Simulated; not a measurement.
The gradient vanishes at this geometry of Na(OH) (point group C∞v).

```xyz
3

Na    -1.0781    -0.7860    -0.8891
O      0.2183     0.1583     0.1798
H      0.8598     0.6276     0.7092
```
Charge 0, spin multiplicity 1.

Minimum or saddle, according to frozen-core CCSD(T)/def2-TZVP, restricted?

Minimum. Modes (cm⁻¹): 276, 276, 587, 3938. No other multiplicity that converged ends lower. Frozen core orbitals: 2, fewer than the noble-gas cores hold.
